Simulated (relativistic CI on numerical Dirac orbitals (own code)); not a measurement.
Computed by Dirac-Coulomb-Breit CI, KLI orbitals optimised for each configuration, a model potential for QED, unscaled Slater integrals (own radial code, finite nucleus).

CI space (outside the closed core 1s2): 2s²2p⁶, 2s²2p⁵3s, 2s²2p⁵3p, 2s²2p⁵3d, 2s2p⁶3s, 2s2p⁶3p, 2s2p⁶3d, 2s²2p⁵4s, 2s²2p⁵4p, 2s²2p⁵4d, 2s²2p⁵4f, 2s²2p⁴3s², 2s²2p⁴3s3p, 2s²2p⁵5s, 2s²2p⁴3s3d, 2s²2p⁵5p, 2s²2p⁴3p², 2s²2p⁵5d, 2s²2p⁵5f, 2s²2p⁵5g, 2s²2p⁴3p3d, 2s2p⁶4s, 2s2p⁵3s², 2s²2p⁴3d², 2s2p⁶4p, 2s2p⁶4d, 2s2p⁶4f, 2s2p⁵3s3p, 2s2p⁵3s3d, 2s2p⁵3p², 2s2p⁵3p3d, 2s2p⁶5s, 2s2p⁶5p, 2s2p⁶5d, 2s2p⁶5f, 2s2p⁶5g. Levels of other configurations are missing.

At this charge energies of transitions that change n are usually good to better than 1 %, and those within a shell (Δn = 0) to a few per cent.

Outline of the computed level scheme of Es XC. Lowest level of each configuration: 2s²2p⁶ ¹S0 at 0.0 eV; 2s²2p⁵3s ³P°2 at 14754.5 eV; 2s²2p⁵3p ³D2 at 14997.9 eV; 2s²2p⁵3d ³P°0 at 16820.0 eV; 2s2p⁶3s ³S1 at 21196.5 eV; 2s2p⁶3p ³P°1 at 21441.1 eV; 2s²2p⁵4s ³P°2 at 21638.9 eV; 2s²2p⁵4p ³D2 at 21737.5 eV; 2s²2p⁵4d ³P°0 at 22477.6 eV.

Some strong electric-dipole decays among the lowest 45 levels: 2s²2p⁵3d ¹P°1 → 2s²2p⁶ ¹S0 (9.4e+15 s⁻¹); 2s²2p⁵3d ³D°1 → 2s²2p⁶ ¹S0 (4.8e+15 s⁻¹); 2s²2p⁵4d ¹P°1 → 2s²2p⁶ ¹S0 (4.8e+15 s⁻¹); 2s2p⁶3p ³P°1 → 2s²2p⁶ ¹S0 (1.9e+15 s⁻¹); 2s²2p⁵3s ¹P°1 → 2s²2p⁶ ¹S0 (7.1e+14 s⁻¹); 2s²2p⁵3d ³P°1 → 2s²2p⁶ ¹S0 (6.4e+14 s⁻¹); 2s²2p⁵4d ³F°4 → 2s²2p⁵3p ³D3 (4.5e+14 s⁻¹); 2s2p⁶3p ³P°0 → 2s²2p⁵3p ³P1 (4.4e+14 s⁻¹).

LS names give the leading component of a level, which can be under half, so a name can repeat, a term be missing and a line seem to break the LS rules.

Run time: the run behind this needed 2.7 s of wall time on one thread (processor not recorded).
